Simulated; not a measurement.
**Relative stability**

The two ends of one reaction step of CH$_{10}$AsNSi, closed shell (PBE0-D4/def2-TZVP).

A:

Si1  (-0.397, 0.891, 1.648)
N2  (1.045, -0.807, -0.359)
C3  (0.187, -1.556, -1.262)
H4  (0.935, 0.560, 2.217)
H5  (-1.105, 1.711, 2.676)
H6  (-1.190, -0.349, 1.451)
H7  (1.851, -0.435, -0.846)
As8  (-0.154, 2.181, -0.317)
H9  (1.397, -1.401, 0.382)
H10  (-0.153, -0.900, -2.065)
H11  (-0.701, -1.891, -0.720)
H12  (0.659, -2.435, -1.720)
H13  (-1.285, 3.143, 0.030)
H14  (-1.089, 1.287, -1.114)
(Å)

B:

```
14
angstrom
Si -0.1341 -0.3950 1.8260
N 0.5504 -1.0178 0.3805
C -0.2441 -1.4065 -0.7649
H 0.9892 -0.0112 2.7190
H -0.9658 0.7912 1.4823
H -1.0233 -1.3400 2.5688
H 0.9223 1.4688 -0.7468
As 0.2343 2.8125 -0.9303
H 1.4284 -1.5064 0.4499
H -1.0933 -0.7254 -0.8678
H -0.6451 -2.4263 -0.6981
H 0.3374 -1.3289 -1.6879
H -1.0671 2.1501 -1.3592
H 0.7105 2.9350 -2.3714
```

Computed with an electronic-structure code (basis: def2-TZVPP); correlated methods freeze the cores. Filled d shells of the heavier atoms are correlated. The def2 sets are not built for correlating such inner shells, so the correlated values are less sure here. B3LYP uses VWN-RPA correlation.

Problem. Which structure is lower at CCSD(T), and by how much? (Judge from chemistry; the value comes from the calculation.)

Solution. By the calculation: B, by 4.8 kJ/mol (electronic energy, against the other). By their contacts, A is a complex of SiAsH₅ ([SiH3][AsH2]) + CH₅N ([CH3][NH2]) and B is a complex of CH₇NSi ([CH3][NH][SiH3]) + AsH₃.

Problem. Do the other methods give the same order? (Judge from chemistry; the calculation decides.)

Solution. By the calculation: Not all: SPW92, PBE-D4, PBE0-D4 give the other order.

```csv
method,E(B) − E(A) (kJ/mol)
SPW92,7.2
PBE-D4,8.3
BLYP-D4,-3.2
r2SCAN-D4,-0.1
B97M-V,-4.8
PBE0-D4,5.4
B3LYP-D4,-5.1
r2SCAN0-D4,-0.6
BHLYP-D4,-7.9
CAM-B3LYP-D4,-11.3
wB97X-V,-4.7
wB97M-V,-3.6
B2PLYP,-8.7
PBE-QIDH,-0.3
RPA on PBE,-8.5
HF,-22.4
MP2,-4.8
CCSD,-7.6
CCSD(T),-4.8
```

No T1 diagnostic of these runs exceeds 0.011.

Labels in which every atom is bracketed show which atoms are joined, not bond orders.

For scale, one of the runs: CCSD(T)/def2-TZVPP, 292 basis functions, launched by `dft run in.yaml --threads 8 --pin off --events-out ev --progress --plain --max-ram 19148MiB`. The run took 3.9 min on 8 CPU threads of an Arm Neoverse V1 (shared host), with 8.8 GiB of host memory at its peak.
